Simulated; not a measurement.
BCl, singlet, geometry from GFN2-xTB.

The program was given this input:
Input:
```yaml
crystal:
  periodic: [false, false, false]
  atoms:
    - {symbol: B, position_ang: [-0.00000000, -0.00000000, -1.22002676]}
    - {symbol: Cl, position_ang: [0.00000000, 0.00000000, 0.35883140]}
basis:
  gaussian:
    orbitals: STO-3G
magnetization: {spin_polarized: false}
correlation: {method: mp2}
```

Q: What does this run give for the MP2 correlation energy, total energy, number of basis functions?

A: 
- MP2 correlation energy = -0.0395 Eh
- total energy = -478.8651 Eh
- number of basis functions = 14
